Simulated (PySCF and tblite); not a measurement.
Values are calculated unless marked as measured or tabulated.
Stationary points of C$_{6}$H$_{13}$N at GFN2-xTB, in Å:

Structure A

```
 1 C     2.891    0.490    0.026
 2 C     1.553    0.140   -0.615
 3 C     0.514   -0.266    0.429
 4 C    -0.832   -0.584   -0.199
 5 C    -1.977   -0.897    0.788
 6 N    -2.671    0.243    0.270
 7 C    -1.665    0.626   -0.675
 8 H     2.777    1.322    0.718
 9 H     3.283   -0.361    0.578
10 H     3.618    0.772   -0.732
11 H     1.693   -0.681   -1.322
12 H     1.182    1.000   -1.176
13 H     0.391    0.543    1.153
14 H     0.870   -1.146    0.971
15 H    -0.714   -1.347   -0.969
16 H    -1.694   -0.825    1.848
17 H    -2.479   -1.861    0.628
18 H    -3.561    0.637    0.490
19 H    -1.977    0.591   -1.728
20 H    -1.200    1.604   -0.483
```

Structure B

```
 1 C     2.894    0.480    0.031
 2 C     1.546    0.150   -0.597
 3 C     0.521   -0.279    0.452
 4 C    -0.830   -0.588   -0.169
 5 C    -1.998   -0.887    0.788
 6 N    -2.841    0.037    0.025
 7 C    -1.676    0.599   -0.663
 8 H     2.793    1.290    0.750
 9 H     3.296   -0.388    0.549
10 H     3.607    0.786   -0.731
11 H     1.670   -0.653   -1.326
12 H     1.167    1.025   -1.131
13 H     0.409    0.517    1.194
14 H     0.885   -1.169    0.973
15 H    -0.726   -1.357   -0.934
16 H    -1.787   -0.581    1.819
17 H    -2.386   -1.907    0.791
18 H    -3.398    0.687    0.568
19 H    -1.826    0.687   -1.740
20 H    -1.325    1.561   -0.270
```

Structure C

```
 1 C     2.887    0.496    0.054
 2 C     1.558    0.135   -0.597
 3 C     0.510   -0.259    0.443
 4 C    -0.833   -0.586   -0.191
 5 C    -1.963   -0.871    0.814
 6 N    -2.519    0.459    0.553
 7 C    -1.665    0.634   -0.624
 8 H     2.763    1.337    0.732
 9 H     3.275   -0.347    0.622
10 H     3.622    0.768   -0.700
11 H     1.706   -0.696   -1.291
12 H     1.192    0.987   -1.174
13 H     0.373    0.557    1.155
14 H     0.862   -1.133    0.996
15 H    -0.708   -1.347   -0.963
16 H    -1.659   -0.998    1.855
17 H    -2.605   -1.710    0.524
18 H    -3.519    0.503    0.392
19 H    -2.166    0.501   -1.589
20 H    -1.149    1.597   -0.621
```

Level: PBE0/pcSseg-1 + D3(BJ) on GFN2-xTB stationary points, with GFN2-xTB thermal terms.

Problem. Which structure is a saddle point, and along which motion?

Solution. A: one imaginary mode (646i cm⁻¹ at GFN2-xTB, mostly on H18, N6), along the pyramidal inversion at N6.

Problem. Give their symmetry and energies above the lowest.

Solution. A C1, 5.0 kcal/mol; B C1, 0.0 kcal/mol; C C1, 0.3 kcal/mol.

The run behind this (20 atoms in its input) needed 89 s on one thread of Arm Neoverse V1, with a peak memory of 0.9 GiB. The host was shared, so the time is rough.
